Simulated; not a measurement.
`C[AsH][SeH]`, charge 0, multiplicity 1.

Question: Give a relaxed structure at PBE0-D4/def2-TZVP (the Gaussian-basis code of the program). (An estimate is asked.)

Answer: The calculation gave: 
```xyz
8

C    -0.638    1.001    0.073
As    0.662   -0.280    0.808
Se    0.763   -1.806   -1.019
H    -0.978    1.646    0.886
H    -1.492    0.501   -0.380
H    -0.132    1.609   -0.677
H    -0.377   -1.113    1.551
H     2.193   -1.557   -1.240
```

Wall-clock times of runs on this molecule (8 atoms): PBE0-D4/def2-TZVP relaxation, 25 s; PBE0-D4/def2-TZVP vibrational analysis, 78 s. They ran on 4 threads (processor not recorded). The program was a development build.
